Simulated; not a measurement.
Results of a calculation; reference values are marked as such.
Pu78+, 16 electrons, occupied as [Ne] 3s2 3p4.

Level of theory: scalar-relativistic Kohn-Sham, LDA (Slater exchange, VWN5 correlation), spin-polarised, spherical densities, finite nucleus; open shells are filled with parallel spins first (spin-orbit coupling, left out, can overturn this in heavy ions); Fermi nuclear charge, rms radius 5.8948 fm (a radial shooting solver on a logarithmic mesh with Libxc functionals).

Energy parts (eV):
| part | energy |
|---|---|
| total | -587374.52 |
| kinetic | 729496.47 |
| electron-nucleus | -1358564.95 |
| Hartree | 47519.04 |
| exchange-correlation | -5825.07 |

Orbitals (lengths in bohr, moments of r in powers of bohr):
1s up: occ. 1; eigenvalue (eV) -129322.9; <1/r> 127.3
1s down: occ. 1; eigenvalue (eV) -129311.7; <1/r> 127.3
2s up: occ. 1; eigenvalue (eV) -30006.56; <1/r> 30.31
2s down: occ. 1; eigenvalue (eV) -29997.44; <1/r> 30.31
2p up: occ. 3; eigenvalue (eV) -26013.64; <1/r> 25.05
2p down: occ. 3; eigenvalue (eV) -26002.30; <1/r> 25.05
3s up: occ. 1; eigenvalue (eV) -11955.09; <1/r> 11.94
3s down: occ. 1; eigenvalue (eV) -11928.55; <1/r> 11.94
3p up: occ. 3; eigenvalue (eV) -10809.31; <1/r> 10.46
3p down: occ. 1; eigenvalue (eV) -10782.91; <1/r> 10.46

The highest occupied level is 3p down at -10782.9 eV. The spin density at the nucleus is -283.3 e/bohr^3 (1s -374.7, 2s -3.9, 3s 95.4).

Time and hardware: the run behind this took 0.12 s of wall time on one thread (processor not recorded).
